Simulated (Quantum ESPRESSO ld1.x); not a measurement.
Species: Th+. Configuration: [Rn] 6d1 7s2. Method: Dirac Kohn-Sham, revPBE, spin-unpolarised, spherical densities, point nucleus; open shells are shared between the two j in proportion to 2j + 1; speed of light set to 274.072 atomic units (2 times the physical value, a model run); computed with ld1.x of Quantum ESPRESSO 7.5.

Unscreened Slater integrals over Kohn-Sham orbitals (cm^-1). Large and small components are both included.

\begin{tabular}{lr}
integral & value \\ \hline
F0(7s1/2,7s1/2) & 48912 \\
F0(7s1/2,6d5/2) & 56098 \\
G2(7s1/2,6d5/2) & 15458 \\
F0(7s1/2,6d3/2) & 56222 \\
G2(7s1/2,6d3/2) & 15119 \\
F0(7s1/2,6p3/2) & 59619 \\
G1(7s1/2,6p3/2) & 4775.1 \\
F0(6d5/2,6d5/2) & 73183 \\
F2(6d5/2,6d5/2) & 38934 \\
F4(6d5/2,6d5/2) & 26051 \\
F0(6d5/2,6d3/2) & 73528 \\
F2(6d5/2,6d3/2) & 39121 \\
G2(6d5/2,6d3/2) & 39116 \\
G4(6d5/2,6d3/2) & 26177 \\
F0(6d5/2,6p3/2) & 83875 \\
F2(6d5/2,6p3/2) & 41312 \\
G1(6d5/2,6p3/2) & 46839 \\
G3(6d5/2,6p3/2) & 29449 \\
F0(6d3/2,6d3/2) & 73879 \\
F2(6d3/2,6d3/2) & 39318 \\
F0(6d3/2,6p3/2) & 84437 \\
F2(6d3/2,6p3/2) & 41822 \\
G1(6d3/2,6p3/2) & 47828 \\
G3(6d3/2,6p3/2) & 30056 \\
F0(6p3/2,6p3/2) & 103100 \\
F2(6p3/2,6p3/2) & 56686 \\
\end{tabular}

The run behind this took 0.87 s on one thread of Intel Xeon at 2.6 GHz. The host was shared with other jobs.
